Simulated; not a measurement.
Reactions of CH₅GaO₂, SMILES `C[O][GaH][OH]`.

Calculated with an electronic-structure code (gas phase, PBE0-D4/def2-TZVP geometries, no zero-point term in ΔE). CCSD(T)/CBS adds triple-zeta CCSD(T) − MP2 to the extrapolated MP2 energy (def2 sets, frozen cores). This one scheme is used for every species, atoms too. DFT in def2-TZVPP. Open shells (•) are unrestricted, without spin–orbit coupling. Spin–orbit coupling would lower the free atoms: a little for Cl, F. For Ga outer-core shells are correlated without core-valence functions, so the limit isn't a true one: a few kJ/mol of doubt a bond, and 10 to 20 or more in all where bonds break to atoms. Scalar relativity is left out up to krypton. Each species was taken in one conformer, which may not be the lowest.

| reaction | HF/CBS(def2) (kcal/mol) | PBE0-D4 (kcal/mol) | MP2/CBS(def2) (kcal/mol) | CCSD(T)/CBS(def2) (kcal/mol) |
| --- | --- | --- | --- | --- |
| `C[O][GaH][OH]` + Cl• → `C[O][Ga][OH]`• + HCl | -11.6 | -23.5 | -22.5 | -19.5 |
| `C[O][GaH][OH]` + H₂ → `C[O][GaH2]` + H₂O | 7.9 | 8.8 | 12.4 | 10.7 |
| `C[O][GaH][OH]` → `[OH][GaH2]` + `C=O` | 34.0 | 41.4 | 43.2 | 40.6 |
| `C[O][GaH][OH]` + H₂S → `C[O][GaH][SH]` + H₂O | -5.7 | -9.6 | -8.6 | -8.2 |
| `C[O][GaH][OH]` + NH₃ → `[NH2][GaH][OH]` + CH₃OH | 4.2 | 4.3 | 4.2 | 4.2 |
| `C[O][GaH][OH]` → `C[O][GaH]`• + `[OH]`• | 75.7 | 105.7 | 121.7 | 113.9 |
| `C[O][GaH][OH]` + F• → `C[O][Ga][OH]`• + H–F | -31.4 | -54.7 | -61.1 | -54.2 |
| `C[O][GaH][OH]` + CH₄ → `C[O][GaH][CH3]` + H₂O | 21.6 | 17.0 | 17.7 | 17.3 |
| `C[O][GaH][OH]` + H–F → `[OH][GaH][F]` + CH₃OH | -11.1 | -7.2 | -5.1 | -5.7 |
| `C[O][GaH][OH]` → `C[O][Ga][OH]`• + H• | 65.4 | 81.4 | 85.6 | 88.2 |

Largest T1 diagnostic: 0.018, for `C[O][GaH]`•.

Wall-clock times of runs on species here (2 to 11 atoms): PBE0-D4/def2-TZVPP single point (19 runs), 0.05 to 4.9 s each on 2 to 4 threads; PBE0-D4/def2-TZVP vibrational analysis (18 runs), 0.15 s to 2.7 min each on 2 to 4 threads, plus one NVIDIA H100 GPU for one of the runs. The processor was AMD EPYC 7R13 (where recorded). Some hosts and some GPUs were shared, so the times are rough. The program was a development build.
